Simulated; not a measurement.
Molecular dynamics of Th$_{18}$HCl

input.yaml

```yaml
accuracy: low
crystal:
  lattice:
    - [7.184205, 0.0, 0.0]
    - [5.388154, 9.332556, 0.0]
    - [0.0, 0.0, 20.865879]
  atoms:
    - { symbol: Th, position: [0.1666667, 0.1111111, 0.0479251] }
    - { symbol: Th, position: [0.6666667, 0.1111111, 0.0479251] }
    - { symbol: Th, position: [0.1666667, 0.4444444, 0.0479251] }
    - { symbol: Th, position: [0.6666667, 0.4444444, 0.0479251] }
    - { symbol: Th, position: [0.1666667, 0.7777778, 0.0479251] }
    - { symbol: Th, position: [0.6666667, 0.7777778, 0.0479251] }
    - { symbol: Th, position: [-0.1666667, 0.2222222, 0.1884866] }
    - { symbol: Th, position: [0.3333333, 0.2222222, 0.1884866] }
    - { symbol: Th, position: [-0.1666667, 0.5555556, 0.1884866] }
    - { symbol: Th, position: [0.3333333, 0.5555556, 0.1884866] }
    - { symbol: Th, position: [-0.1666667, 0.8888889, 0.1884866] }
    - { symbol: Th, position: [0.3333333, 0.8888889, 0.1884866] }
    - { symbol: Th, position: [0.0, 0.0, 0.3290481] }
    - { symbol: Th, position: [0.5, 0.0, 0.3290481] }
    - { symbol: Th, position: [0.0, 0.3333333, 0.3290481] }
    - { symbol: Th, position: [0.5, 0.3333333, 0.3290481] }
    - { symbol: Th, position: [0.0, 0.6666667, 0.3290481] }
    - { symbol: Th, position: [0.5, 0.6666667, 0.3290481] }
    - { symbol: Cl, position: [0.0126102, -0.008657, 0.6306083] }
    - { symbol: H, position: [0.0362965, 0.0939601, 0.6521747] }
basis:
  ecutwfc: 420.0
kpoints:
  mp_grid: { grid: [2, 1, 1] }
hamiltonian:
  xc: lda
scf:
  occupations: { method: fermi_dirac, width: 0.05 }
  lower_state_search: "off"
md:
  timestep: 0.75
  n_steps: 140
  ensemble: nve
  initial_velocities: zero
  seed: 842220
  initial_site_velocities:
    - { site: 18, velocity: [0.0, 0.0, -0.010289] }
    - { site: 19, velocity: [0.0, 0.0, -0.010289] }
  constraints: [{ sites: [0, 1, 2, 3, 4, 5] }]
```

Command:

```bash
$ dft run input.yaml --threads 2 --pin off --max-ram 5120MiB --backend cpu --events-out ev --progress --plain --runs-dir out
```

It starts from an unrelaxed structure (largest force component 0.38 eV/Å).

Output, in part (one step line in 2):

```
md step     0: t =     0.00 fs  T =   110.5 K  F+E_penalty+E_count = -232749.75161915 eV  E_kin = 0.200008 eV  conserved = -232749.55161091 eV  (10 SCF iters)
md step     2: t =     1.50 fs  T =   111.1 K  F+E_penalty+E_count = -232749.75273032 eV  E_kin = 0.201082 eV  conserved = -232749.55164827 eV  (5 SCF iters)
md step     4: t =     3.00 fs  T =   111.7 K  F+E_penalty+E_count = -232749.75379076 eV  E_kin = 0.202114 eV  conserved = -232749.55167712 eV  (5 SCF iters)
md step     6: t =     4.50 fs  T =   111.4 K  F+E_penalty+E_count = -232749.75328913 eV  E_kin = 0.201652 eV  conserved = -232749.55163760 eV  (4 SCF iters)
md step     8: t =     6.00 fs  T =   111.4 K  F+E_penalty+E_count = -232749.75325338 eV  E_kin = 0.201639 eV  conserved = -232749.55161402 eV  (2 SCF iters)
md step    10: t =     7.50 fs  T =   112.3 K  F+E_penalty+E_count = -232749.75492323 eV  E_kin = 0.203270 eV  conserved = -232749.55165362 eV  (6 SCF iters)
md step    12: t =     9.00 fs  T =   113.0 K  F+E_penalty+E_count = -232749.75621814 eV  E_kin = 0.204542 eV  conserved = -232749.55167615 eV  (3 SCF iters)
md step    14: t =    10.50 fs  T =   112.9 K  F+E_penalty+E_count = -232749.75601952 eV  E_kin = 0.204388 eV  conserved = -232749.55163124 eV  (4 SCF iters)
md step    16: t =    12.00 fs  T =   113.3 K  F+E_penalty+E_count = -232749.75665508 eV  E_kin = 0.205039 eV  conserved = -232749.55161590 eV  (3 SCF iters)
md step    18: t =    13.50 fs  T =   114.5 K  F+E_penalty+E_count = -232749.75890101 eV  E_kin = 0.207236 eV  conserved = -232749.55166463 eV  (3 SCF iters)
md step    20: t =    15.00 fs  T =   115.3 K  F+E_penalty+E_count = -232749.76026152 eV  E_kin = 0.208592 eV  conserved = -232749.55166966 eV  (5 SCF iters)
md step    22: t =    16.50 fs  T =   115.4 K  F+E_penalty+E_count = -232749.76042174 eV  E_kin = 0.208798 eV  conserved = -232749.55162342 eV  (3 SCF iters)
md step    24: t =    18.00 fs  T =   116.1 K  F+E_penalty+E_count = -232749.76178585 eV  E_kin = 0.210164 eV  conserved = -232749.55162147 eV  (3 SCF iters)
md step    26: t =    19.50 fs  T =   117.6 K  F+E_penalty+E_count = -232749.76445059 eV  E_kin = 0.212783 eV  conserved = -232749.55166773 eV  (3 SCF iters)
md step    28: t =    21.00 fs  T =   118.4 K  F+E_penalty+E_count = -232749.76600689 eV  E_kin = 0.214340 eV  conserved = -232749.55166684 eV  (2 SCF iters)
md step    30: t =    22.50 fs  T =   118.8 K  F+E_penalty+E_count = -232749.76656038 eV  E_kin = 0.214943 eV  conserved = -232749.55161759 eV  (6 SCF iters)
md step    32: t =    24.00 fs  T =   119.9 K  F+E_penalty+E_count = -232749.76863766 eV  E_kin = 0.217009 eV  conserved = -232749.55162873 eV  (2 SCF iters)
md step    34: t =    25.50 fs  T =   121.6 K  F+E_penalty+E_count = -232749.77167390 eV  E_kin = 0.219999 eV  conserved = -232749.55167525 eV  (3 SCF iters)
md step    36: t =    27.00 fs  T =   122.5 K  F+E_penalty+E_count = -232749.77326257 eV  E_kin = 0.221606 eV  conserved = -232749.55165636 eV  (3 SCF iters)
md step    38: t =    28.50 fs  T =   123.1 K  F+E_penalty+E_count = -232749.77433587 eV  E_kin = 0.222721 eV  conserved = -232749.55161505 eV  (3 SCF iters)
md step    40: t =    30.00 fs  T =   124.6 K  F+E_penalty+E_count = -232749.77706533 eV  E_kin = 0.225430 eV  conserved = -232749.55163536 eV  (6 SCF iters)
md step    42: t =    31.50 fs  T =   126.4 K  F+E_penalty+E_count = -232749.78038348 eV  E_kin = 0.228707 eV  conserved = -232749.55167688 eV  (3 SCF iters)
md step    44: t =    33.00 fs  T =   127.4 K  F+E_penalty+E_count = -232749.78215937 eV  E_kin = 0.230507 eV  conserved = -232749.55165202 eV  (3 SCF iters)
md step    46: t =    34.50 fs  T =   128.3 K  F+E_penalty+E_count = -232749.78372152 eV  E_kin = 0.232110 eV  conserved = -232749.55161198 eV  (3 SCF iters)
md step    48: t =    36.00 fs  T =   130.1 K  F+E_penalty+E_count = -232749.78710786 eV  E_kin = 0.235462 eV  conserved = -232749.55164630 eV  (3 SCF iters)
md step    50: t =    37.50 fs  T =   132.0 K  F+E_penalty+E_count = -232749.79057420 eV  E_kin = 0.238896 eV  conserved = -232749.55167815 eV  (6 SCF iters)
md step    52: t =    39.00 fs  T =   133.1 K  F+E_penalty+E_count = -232749.79244117 eV  E_kin = 0.240800 eV  conserved = -232749.55164082 eV  (4 SCF iters)
md step    54: t =    40.50 fs  T =   134.3 K  F+E_penalty+E_count = -232749.79461648 eV  E_kin = 0.243002 eV  conserved = -232749.55161402 eV  (3 SCF iters)
md step    56: t =    42.00 fs  T =   136.4 K  F+E_penalty+E_count = -232749.79850691 eV  E_kin = 0.246855 eV  conserved = -232749.55165144 eV  (3 SCF iters)
md step    58: t =    43.50 fs  T =   138.4 K  F+E_penalty+E_count = -232749.80214210 eV  E_kin = 0.250465 eV  conserved = -232749.55167753 eV  (2 SCF iters)
md step    60: t =    45.00 fs  T =   139.6 K  F+E_penalty+E_count = -232749.80421777 eV  E_kin = 0.252583 eV  conserved = -232749.55163483 eV  (6 SCF iters)
md step    62: t =    46.50 fs  T =   141.1 K  F+E_penalty+E_count = -232749.80695520 eV  E_kin = 0.255340 eV  conserved = -232749.55161529 eV  (3 SCF iters)
md step    64: t =    48.00 fs  T =   143.5 K  F+E_penalty+E_count = -232749.81134493 eV  E_kin = 0.259682 eV  conserved = -232749.55166291 eV  (3 SCF iters)
md step    66: t =    49.50 fs  T =   145.5 K  F+E_penalty+E_count = -232749.81494959 eV  E_kin = 0.263278 eV  conserved = -232749.55167179 eV  (3 SCF iters)
md step    68: t =    51.00 fs  T =   146.8 K  F+E_penalty+E_count = -232749.81723574 eV  E_kin = 0.265610 eV  conserved = -232749.55162580 eV  (3 SCF iters)
md step    70: t =    52.50 fs  T =   148.6 K  F+E_penalty+E_count = -232749.82058418 eV  E_kin = 0.268964 eV  conserved = -232749.55161993 eV  (6 SCF iters)
md step    72: t =    54.00 fs  T =   151.2 K  F+E_penalty+E_count = -232749.82530182 eV  E_kin = 0.273636 eV  conserved = -232749.55166572 eV  (3 SCF iters)
md step    74: t =    55.50 fs  T =   153.2 K  F+E_penalty+E_count = -232749.82899513 eV  E_kin = 0.277326 eV  conserved = -232749.55166920 eV  (2 SCF iters)
md step    76: t =    57.00 fs  T =   154.7 K  F+E_penalty+E_count = -232749.83153815 eV  E_kin = 0.279918 eV  conserved = -232749.55161976 eV  (4 SCF iters)
md step    78: t =    58.50 fs  T =   156.8 K  F+E_penalty+E_count = -232749.83546546 eV  E_kin = 0.283839 eV  conserved = -232749.55162618 eV  (2 SCF iters)
md step    80: t =    60.00 fs  T =   159.6 K  F+E_penalty+E_count = -232749.84045199 eV  E_kin = 0.288778 eV  conserved = -232749.55167402 eV  (6 SCF iters)
md step    82: t =    61.50 fs  T =   161.6 K  F+E_penalty+E_count = -232749.84402781 eV  E_kin = 0.292369 eV  conserved = -232749.55165917 eV  (3 SCF iters)
md step    84: t =    63.00 fs  T =   163.2 K  F+E_penalty+E_count = -232749.84690960 eV  E_kin = 0.295294 eV  conserved = -232749.55161602 eV  (3 SCF iters)
md step    86: t =    64.50 fs  T =   165.6 K  F+E_penalty+E_count = -232749.85135509 eV  E_kin = 0.299723 eV  conserved = -232749.55163255 eV  (4 SCF iters)
md step    88: t =    66.00 fs  T =   168.4 K  F+E_penalty+E_count = -232749.85650346 eV  E_kin = 0.304828 eV  conserved = -232749.55167564 eV  (2 SCF iters)
md step    90: t =    67.50 fs  T =   170.5 K  F+E_penalty+E_count = -232749.86012606 eV  E_kin = 0.308471 eV  conserved = -232749.55165500 eV  (6 SCF iters)
md step    92: t =    69.00 fs  T =   172.3 K  F+E_penalty+E_count = -232749.86332898 eV  E_kin = 0.311717 eV  conserved = -232749.55161223 eV  (4 SCF iters)
md step    94: t =    70.50 fs  T =   175.0 K  F+E_penalty+E_count = -232749.86828663 eV  E_kin = 0.316644 eV  conserved = -232749.55164278 eV  (3 SCF iters)
md step    96: t =    72.00 fs  T =   177.8 K  F+E_penalty+E_count = -232749.87345530 eV  E_kin = 0.321777 eV  conserved = -232749.55167816 eV  (3 SCF iters)
md step    98: t =    73.50 fs  T =   179.8 K  F+E_penalty+E_count = -232749.87697804 eV  E_kin = 0.325334 eV  conserved = -232749.55164359 eV  (4 SCF iters)
md step   100: t =    75.00 fs  T =   181.8 K  F+E_penalty+E_count = -232749.88060529 eV  E_kin = 0.328992 eV  conserved = -232749.55161331 eV  (6 SCF iters)
md step   102: t =    76.50 fs  T =   184.7 K  F+E_penalty+E_count = -232749.88592926 eV  E_kin = 0.334282 eV  conserved = -232749.55164774 eV  (3 SCF iters)
md step   104: t =    78.00 fs  T =   187.6 K  F+E_penalty+E_count = -232749.89113043 eV  E_kin = 0.339453 eV  conserved = -232749.55167755 eV  (3 SCF iters)
md step   106: t =    79.50 fs  T =   189.6 K  F+E_penalty+E_count = -232749.89469947 eV  E_kin = 0.343062 eV  conserved = -232749.55163772 eV  (4 SCF iters)
md step   108: t =    81.00 fs  T =   191.8 K  F+E_penalty+E_count = -232749.89870719 eV  E_kin = 0.347094 eV  conserved = -232749.55161317 eV  (2 SCF iters)
md step   110: t =    82.50 fs  T =   194.9 K  F+E_penalty+E_count = -232749.90438944 eV  E_kin = 0.352730 eV  conserved = -232749.55165899 eV  (6 SCF iters)
md step   112: t =    84.00 fs  T =   197.7 K  F+E_penalty+E_count = -232749.90940868 eV  E_kin = 0.357735 eV  conserved = -232749.55167343 eV  (3 SCF iters)
md step   114: t =    85.50 fs  T =   199.7 K  F+E_penalty+E_count = -232749.91297714 eV  E_kin = 0.361349 eV  conserved = -232749.55162854 eV  (3 SCF iters)
md step   116: t =    87.00 fs  T =   202.1 K  F+E_penalty+E_count = -232749.91742293 eV  E_kin = 0.365805 eV  conserved = -232749.55161790 eV  (2 SCF iters)
md step   118: t =    88.50 fs  T =   205.4 K  F+E_penalty+E_count = -232749.92330519 eV  E_kin = 0.371643 eV  conserved = -232749.55166268 eV  (3 SCF iters)
md step   120: t =    90.00 fs  T =   208.1 K  F+E_penalty+E_count = -232749.92827779 eV  E_kin = 0.376606 eV  conserved = -232749.55167168 eV  (7 SCF iters)
md step   122: t =    91.50 fs  T =   210.2 K  F+E_penalty+E_count = -232749.93193436 eV  E_kin = 0.380312 eV  conserved = -232749.55162269 eV  (3 SCF iters)
md step   124: t =    93.00 fs  T =   212.8 K  F+E_penalty+E_count = -232749.93678641 eV  E_kin = 0.385163 eV  conserved = -232749.55162330 eV  (3 SCF iters)
md step   126: t =    94.50 fs  T =   216.1 K  F+E_penalty+E_count = -232749.94281037 eV  E_kin = 0.391138 eV  conserved = -232749.55167213 eV  (3 SCF iters)
md step   128: t =    96.00 fs  T =   218.7 K  F+E_penalty+E_count = -232749.94749621 eV  E_kin = 0.395834 eV  conserved = -232749.55166268 eV  (3 SCF iters)
md step   130: t =    97.50 fs  T =   220.9 K  F+E_penalty+E_count = -232749.95128668 eV  E_kin = 0.399669 eV  conserved = -232749.55161798 eV  (7 SCF iters)
md step   132: t =    99.00 fs  T =   223.7 K  F+E_penalty+E_count = -232749.95651920 eV  E_kin = 0.404890 eV  conserved = -232749.55162913 eV  (2 SCF iters)
md step   134: t =   100.50 fs  T =   227.1 K  F+E_penalty+E_count = -232749.96260291 eV  E_kin = 0.410929 eV  conserved = -232749.55167370 eV  (3 SCF iters)
md step   136: t =   102.00 fs  T =   229.6 K  F+E_penalty+E_count = -232749.96721803 eV  E_kin = 0.415559 eV  conserved = -232749.55165874 eV  (3 SCF iters)
md step   138: t =   103.50 fs  T =   231.8 K  F+E_penalty+E_count = -232749.97117285 eV  E_kin = 0.419560 eV  conserved = -232749.55161309 eV  (3 SCF iters)
md step   140: t =   105.00 fs  T =   234.9 K  F+E_penalty+E_count = -232749.97677896 eV  E_kin = 0.425141 eV  conserved = -232749.55163799 eV  (7 SCF iters)
```

All steps were run. The conserved energy stayed within 0.0033 meV per atom of its start (net change -0.0014 meV per atom), so the integration is sound. A run of 0.1 ps of so small a system gives no equilibrium averages. Limits of this set-up: coarse k mesh, slab without dipole correction, no dispersion correction for a molecule that may bind weakly, low accuracy level.

Mean squared displacements from the first frame to the last: Th 0.00 Å², Cl 1.22 Å², H 1.75 Å².

Last frame:

```xyz
20
Lattice="7.1842 0.0000 0.0000 5.3882 9.3326 0.0000 0.0000 0.0000 20.8659" Properties=species:S:1:pos:R:3
Th 1.796 1.037 1.000
Th 5.388 1.037 1.000
Th 3.592 4.148 1.000
Th 7.184 4.148 1.000
Th 5.388 7.259 1.000
Th 8.980 7.259 1.000
Th 0.000 2.075 3.926
Th 3.592 2.075 3.926
Th 1.796 5.186 3.926
Th 5.388 5.186 3.926
Th 3.592 8.296 3.926
Th 7.184 8.296 3.926
Th 0.045 -0.013 6.790
Th 3.637 -0.013 6.787
Th 1.841 3.098 6.786
Th 5.433 3.097 6.787
Th 3.637 6.208 6.787
Th 7.229 6.208 6.787
Cl 0.039 -0.079 12.053
H 0.939 0.803 12.298
```

Run time: 27 min on 2 CPU threads of a shared host.
